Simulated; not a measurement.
Zr+, configuration [Ar] 3d10 4s2 4p5 4d2 5s2 (not the ground configuration). All-electron calculation, Dirac Kohn-Sham, PBEsol, spin-unpolarised, spherical densities, finite nucleus; open shells are shared between the two j in proportion to 2j + 1; Fermi nuclear charge, rms radius 4.2694 fm. Program: a radial shooting solver on a logarithmic mesh with Libxc functionals.

Normalised radial functions P(r) = r R(r) (large component), r in bohr:

```
   r/bohr * 3d5/2, o 4s1/2, + 5s1/2 (the largest magnitude, 1.44, reaches the edge; | marks zero, & curves that meet)
 0.006065                             *+ o
 0.009268                             *+ o
  0.01428                             *+  o
  0.02199                             *+  o
   0.0336                             |& o
  0.05176                            o+ *
  0.07972                        o  + |    *
   0.1218                      o    + |          *
   0.1876                             &                  *
    0.289                             |  +     o                 *
   0.4417                             | +    o                  *
   0.6803                    o    +   |               *
    1.048         o             +     |     *
    1.601                o            |* +
    2.466                          o  *          +
    3.799                             &         +
    5.805                             &  +
    8.942                             &
```

3d5/2: eigenvalue -187.11 eV, 0 radial nodes, <r> = 0.454 bohr, 90 % of the charge inside 0.730 bohr. 4s1/2: eigenvalue -66.367 eV, 3 radial nodes at r = 0.0471, 0.191, 0.550 bohr, <r> = 1.20 bohr, 90 % of the charge inside 1.74 bohr. 5s1/2: eigenvalue -11.425 eV, 4 radial nodes at r = 0.0471, 0.190, 0.534, 1.44 bohr, <r> = 3.22 bohr, 90 % of the charge inside 4.66 bohr.

The calculation behind this took 0.16 s of wall time on one thread (processor not recorded).
